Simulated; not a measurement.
# Ligand exchange: AuBr + CHF3O → AuOH + CBrF3

Species: AuBr (bromogold), singlet; CHF3O `OC(F)(F)F`, singlet; AuOH `[OH][Au]`, singlet; CBrF3 (bromofluoroform) `FC(F)(F)Br`, singlet. The partners trade Br for OH: Au–Br and C–OH bonds give way to Au–OH and C–Br.

Shapes, held fixed at every level: PBE0-D4/def2-TZVP. Programs: an electronic-structure code. The zero-point and thermal change to 298 K, harmonic and unscaled (PBE0-D4/def2-TZVP), is -6.9 kJ/mol.

Question: Estimate ΔH(298 K) of this reaction.

Answer: The highest level, CCSD(T)/def2-TZVPP, gives ΔH(298 K) = +215.2 kJ/mol; the levels span +200.4 to +287.8. The column of differences is taken from that level and isn't an error. No measured value is set beside it here. T1 is large for AuOH, so single-reference values are less sure there. For atoms past krypton def2 sets carry core potentials with scalar relativity. Relativity is left out for Br unless named. Correlated rows may include outer-core shells of Au, Br, which these sets cover unevenly.

| level | kind | ΔH(298 K) (kJ/mol) | less CCSD(T)/def2-TZVPP |
| --- | --- | --- | --- |
| HF/def2-TZVPP | Hartree–Fock | +287.8 | +72.6 |
| SPW92/def2-TZVPP | LDA | +200.4 | -14.8 |
| BHLYP-D4/def2-TZVPP | global hybrid | +242.9 | +27.7 |
| wB97X-V/def2-TZVPP | range-separated hybrid | +219.4 | +4.2 |
| MP2/def2-SVP | perturbation theory | +242.8 | +27.6 |
| CCSD(T)/def2-SVP | coupled cluster or CI | +240.9 | +25.7 |
| CCSD/def2-TZVPP | coupled cluster or CI | +226.5 | +11.3 |
| CCSD(T)/def2-TZVPP | coupled cluster or CI | +215.2 | 0.0 |

Cost: 24 timed runs behind this (inputs of 2 to 6 atoms) needed 0.35 to 60 s of wall time each (median 2.2 s), on 2 to 4 threads of Arm Neoverse V2 (where recorded). Of these: BHLYP-D4/def2-TZVPP single point (4 runs), 0.8 to 1.8 s each; PBE0-D4/def2-TZVP vibrational analysis (4 runs), 13 to 60 s each. The times give a sense of scale, and aren't a controlled comparison. Some hosts were shared with other jobs. The program was a development build.
